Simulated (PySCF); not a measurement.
# Assignment exercise: C₅H₉NSi₃

Mapped SMILES: `[CH3:1][C:2]#[C:3][Si:4]1([C:5]#[N:6])[SiH2:7][CH2:8][SiH2:9]1` (H(Xn): hydrogen on atom n).

- GIAO PBE0/pcSseg-1 shieldings
- geometry: GFN2-xTB
- run in PySCF 2.14
- one averaged value for each set of equivalent atoms, relativity neglected, a single conformation, in vacuum

References, each an isolated molecule treated in the same way: ¹³C, ¹H vs TMS.

**Question.** Assign these signals to the numbered atoms. ¹³C{¹H} NMR (computed): δ 123.1 (C), 122.5 (C), 77.6 (C), 6.6 (CH3), -9.4 (CH2).

**Answer.** 
123.1 → C5, nitrile carbon: typical of a nitrile
122.5 → C2, alkyne carbon
77.6 → C3, alkyne carbon: the triple bond shields along its axis, which puts it between sp3 and sp2 carbons
6.6 → C1, propargylic methyl carbon: aliphatic region, no heteroatom directly attached
-9.4 → C8, sp3 CH2 bonded to 2 Si: an electropositive neighbour leaves it electron-rich and shielded

C5 and C2 lie closer than the usual error of such a calculation, so a measured spectrum could show them in the other order.

**Question.** Assign these signals to the numbered atoms. ¹H NMR (500 MHz, computed): δ 4.89 (m, 2H), 4.80 (m, 2H), 2.18 (s, 3H), 0.78 (m, 1H), 0.72 (m, 1H).

**Answer.** 
4.89 → Ha(Si7)/Ha(Si9), hydrogen on a silicon bonded to C, Si, in a 4-membered ring
4.80 → Hb(Si7)/Hb(Si9), hydrogen on a silicon bonded to C, Si, in a 4-membered ring
2.18 → H(C1), hydrogen on a propargylic methyl carbon
0.78 → Hb(C8), hydrogen on an sp3 CH2 bonded to 2 Si: an electropositive neighbour shields it, as in TMS itself
0.72 → Ha(C8), hydrogen on an sp3 CH2 bonded to 2 Si

Ha(Si7)/Ha(Si9) and Hb(Si7)/Hb(Si9); Hb(C8) and Ha(C8) lie closer than the usual error of such a calculation, so a measured spectrum could show them in the other order.

Shifts are as computed. Against solution values, carbons near 30 ppm lie about +3 ppm off and those near 130 ppm about +5 ppm. Of 1211 compounds with measured shifts, 218 miss one by over three times the rms of a fit or turn the order of signals round; such compounds aren't used in these exercises. No couplings were computed; multiplicities are counted from neighbouring protons, with m where these are inequivalent, close in shift, in a saturated or five-membered ring or joined by F or P, and br s for small geminal =CH2 splittings.

Cost: the PBE0/pcSseg-1 NMR shielding run behind this (18 atoms in its input) took 56 s of wall time on one thread of Arm Neoverse V2, with a peak memory of 1 GiB. The host was shared, so the time is rough.
